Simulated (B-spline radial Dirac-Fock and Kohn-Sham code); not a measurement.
The computed values come from a radial B-spline solver: multi-electron Dirac-Fock with separately optimised hole states, Breit and Lamb-shift corrections added in first order. No correlation.

Q: An atom or ion in its tabulated ground configuration has these computed binding energies (the last is its least bound level). Which is it?

```
level  binding energy (eV)
   1s              77502.1
   2s              14828.4
3p3/2               3933.9
   4s               1924.1
4p1/2               1805.9
4p3/2               1699.8
   4d               1501.5
```

A: Ir³⁴⁺: Z = 77 with 43 electrons, [Kr] 4d7. The hydrogen-like estimate √(E/Ry) = 75.5 for the K level lies 1.5 below Z (screening lowers it, relativity raises it); the outermost level, at 1501.5 eV, points to the charge.

Q: Identify the element and charge state from the binding energies below (tabulated ground configuration; the least bound level is included).

```csv
level,binding energy (eV)
1s,128848.7
2p1/2,24270.3
3d5/2,4621.8
4s,2284.8
4f5/2,1079.0
5p1/2,858.7
5d,648.8
```

A: Cm²⁴⁺: Z = 96 with 72 electrons, [Xe] 4f14 5d4. The hydrogen-like estimate √(E/Ry) = 97.3 for the K level lies 1.3 above Z (screening lowers it, relativity raises it); the outermost level, at 648.8 eV, points to the charge.

Q: An atom or ion in its tabulated ground configuration has these computed binding energies (the last is its least bound level). Which is it?

```
level  binding energy (eV)
    K              96856.9
   L1              20591.7
   L2              19919.7
   L3              17471.6
   M1               7528.7
   M2               7239.4
 M4,5               6142.4
```

A: Po⁵⁸⁺: Z = 84 with 26 electrons, [Ar] 3d8. The hydrogen-like estimate √(E/Ry) = 84.4 for the K level lies 0.4 above Z (screening lowers it, relativity raises it); the outermost level, at 6142.4 eV, points to the charge.

Q: An atom or ion in its tabulated ground configuration has these computed binding energies (the last is its least bound level). Which is it?

| level | binding energy (eV) |
| --- | --- |
| L1 | 14220.2 |
| L2 | 13663.2 |
| L3 | 12320.8 |
| M2 | 4590.4 |
| M3 | 4284.0 |
| N1 | 2297.8 |
| N2,3 | 2140.3 |

A: W⁴³⁺: Z = 74 with 31 electrons, [Ar] 3d10 4s2 4p1.

Q: An atom or ion in its tabulated ground configuration has these computed binding energies (the last is its least bound level). Which is it?

```csv
level,binding energy (eV)
L1,25981.5
M3,6255.1
M5,5427.1
N3,2522.3
N4,2235.7
N5,2177.0
"N6,7",1803.8
```

A: Cm³⁹⁺: Z = 96 with 57 electrons, [Kr] 4d10 4f11.
